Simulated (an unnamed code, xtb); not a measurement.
# Relative energy of two isomers of C2H10N2Si2

Structure I: `N[Si@@H]1CC[SiH2]N1`, a singlet. Structure II: `CCN1[SiH2]N[SiH2]1`, a singlet. Both are isolated molecules in the gas phase, relaxed with r2SCAN-D4/def2-SVP; the shapes shown needn't be the lowest conformers.

I (Å):

```yaml
atoms:
  - { symbol: C, position_ang: [0.2854, -0.0351, -1.4046] }
  - { symbol: C, position_ang: [1.6889, 0.6148, -1.4063] }
  - { symbol: N, position_ang: [-1.9068, -0.4527, 0.6243] }
  - { symbol: N, position_ang: [0.5815, 1.0836, 1.0776] }
  - { symbol: Si, position_ang: [-0.7497, 0.6713, 0.0122] }
  - { symbol: Si, position_ang: [2.1796, 0.9089, 0.3997] }
  - { symbol: H, position_ang: [-2.8077, -0.1427, 0.9698] }
  - { symbol: H, position_ang: [-1.6376, -1.3419, 1.0327] }
  - { symbol: H, position_ang: [-1.5841, 1.8584, -0.3576] }
  - { symbol: H, position_ang: [0.3679, -1.1221, -1.2110] }
  - { symbol: H, position_ang: [-0.2189, 0.0555, -2.3824] }
  - { symbol: H, position_ang: [1.6449, 1.6036, -1.8983] }
  - { symbol: H, position_ang: [2.4290, 0.0223, -1.9709] }
  - { symbol: H, position_ang: [3.0338, 2.1256, 0.5882] }
  - { symbol: H, position_ang: [2.9490, -0.2437, 0.9803] }
  - { symbol: H, position_ang: [0.4249, 1.4096, 2.0273] }
```

II (Å):

```xyz
16

C    -1.0167   -0.3575    0.3405
C     0.2793   -0.1521    1.1202
N     1.1545    0.8446    0.5340
N     2.4965    2.5178   -0.5532
Si    2.3833    0.7822   -0.7168
Si    1.2564    2.5905    0.6752
H    -1.5907    0.5814    0.2831
H    -0.8044   -0.6819   -0.6911
H    -1.6538   -1.1209    0.8163
H     0.0413    0.1338    2.1620
H     0.8185   -1.1148    1.1992
H     1.9341    0.2822   -2.0571
H     3.6126    0.0018   -0.3613
H     3.0867    3.2164   -0.9826
H     0.0197    3.3544    0.3077
H     1.6849    3.0951    2.0199
```

Estimate which is lower in electronic energy at CCSD(T)/def2-SVP + ΔMP2/def2-TZVPP, and by roughly how much.

The CCSD(T)/def2-SVP + ΔMP2/def2-TZVPP calculation puts structure I lower, by 16.6 kcal/mol.

How the difference moves with the method:

| level | geometry | E(II) − E(I) (kcal/mol) | departure from the last row (kcal/mol) | job, with rough time for the two |
| --- | --- | --- | --- | --- |
| GFN2-xTB | GFN2-xTB | −13.9 | −30.5 | optimisation |
| HF/STO-3G | GFN2-xTB | +24.5 | +7.9 | single point, 0.32 s |
| r2SCAN-D4/def2-SVP//GFN2-xTB | GFN2-xTB | +19.0 | +2.4 | single point, 3.3 s |
| r2SCAN-D4/def2-SVP | r2SCAN-D4/def2-SVP | +16.5 | −0.1 | optimisation, 30 s |
| HF/def2-SVP | r2SCAN-D4/def2-SVP | +12.0 | −4.6 | part of the CCSD(T) run |
| MP2/def2-SVP | r2SCAN-D4/def2-SVP | +13.9 | −2.7 | part of the CCSD(T) run |
| CCSD(T)/def2-SVP | r2SCAN-D4/def2-SVP | +12.9 | −3.7 | single point |
| CCSD(T)/def2-SVP + ΔMP2/def2-TZVPP | r2SCAN-D4/def2-SVP | +16.6 |  | single point, 41 s |

As drawn, II has 1 C–N, 1 N–Si, 1 C–H, 1 Si–H in place of 2 C–Si, 2 N–H. Structure I has a 5-membered ring, II a 4-membered ring.

GFN2-xTB puts the two in the other order. The largest departure from CCSD(T)/def2-SVP + ΔMP2/def2-TZVPP is that of GFN2-xTB, 30.5 kcal/mol. The last row adds to CCSD(T) the change of the MP2 difference between the two basis sets, here +3.7 kcal/mol, a large step that makes the value less sure.

With thermal terms from frequencies at re-optimised GFN2-xTB minima (ideal gas, soft modes damped towards free rotors, one conformer each, 298.15 K, 1 atm): the zero-point term adds −1.6 kcal/mol; ΔH is +15.3 and ΔG +14.6 kcal/mol.

The correlated steps freeze 14 core orbitals. Mirror images aren't counted in ΔG. Codes used: unnamed code, xtb 6.7.1; the last row on 4 threads of Arm Neoverse V2 on a shared host.
